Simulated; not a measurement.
`S[CH2][GaH2]` + `CCN` → `CC[NH][GaH2]` + CH₃SH at 400 K and 1 bar (ligand exchange at a Ga–C bond).

Gas-phase electronic energies from the program, PBE0-D4/def2-TZVP geometries. CBS: MP2 limit from def2 TZ/QZ plus the TZ coupled-cluster correction, frozen cores. This one scheme is used for every species. For Ga outer-core shells are correlated without core-valence functions, which leaves a few kJ/mol of doubt a bond. Scalar relativity is left out up to krypton. Each species was taken in one conformer, which may not be the lowest. Close contacts that the SMILES don't draw, and that count in the energies: Ga···S 2.62 Å in `S[CH2][GaH2]`.

```
       species  CCSD(T)/CBS energy (Eh)  H − E (kJ/mol)  S (J/(mol·K))
`S[CH2][GaH2]`              -2362.75499           156.9          338.8
         `CCN`               -135.01652           265.7          294.1
`CC[NH][GaH2]`              -2059.56475           283.7          368.4
         CH₃SH               -438.22835           138.7          269.4
```

H − E and S are ideal-gas, rigid-rotor, harmonic terms from PBE0-D4/def2-TZVP, for one conformer and one mirror image of each species. 1 Eh = 2625.50 kJ/mol, R = 8.31446 J/(mol·K).

Task: By hand: ΔE, ΔH, ΔS and ΔG.

Result: ΔE = (-2059.56475) + (-438.22835) − (-2362.75499) − (-135.01652) = -0.02159 Eh = -56.7 kJ/mol. Δ(H − E) = 283.7 + 138.7 − 156.9 − 265.7 = -0.2, so ΔH = -56.9 kJ/mol. ΔS = 368.4 + 269.4 − 338.8 − 294.1 = 4.9 J/(mol·K). ΔG = -56.9 − 400 × (4.9)/1000 = -58.9 kJ/mol.

Task: By hand: the equilibrium constant, and the temperature at which ΔG would vanish if ΔH and ΔS stayed fixed.

Result: log₁₀ K = −ΔG/(RT ln 10) = 7.7. ΔH and −TΔS have one sign here, so there is no such temperature. One of them is within its doubt of zero, so this could turn.

The number of gas molecules stays the same, so ΔS is small and ΔH decides. A doubt of 5 kJ/mol in ΔE shifts log₁₀ K by 0.7 here. Other conformers and mirror images would add mixing entropy, several J/(mol·K) or more a flexible species. These are equilibria of isolated gas molecules and say nothing of rates. Largest T1 diagnostic: 0.014 (customary marks: 0.02 for closed shells, 0.045 for open ones).

Wall times of runs on species here (6 to 12 atoms): PBE0-D4/def2-TZVP relaxation (4 runs), 2.7 to 72 s each; PBE0-D4/def2-TZVP vibrational analysis (4 runs), 7.5 s to 5.7 min each. They ran on 2 to 4 threads of various Arm Neoverse and Intel Xeon processors (where recorded). Some hosts were shared, so the times are rough. The program was a development build.
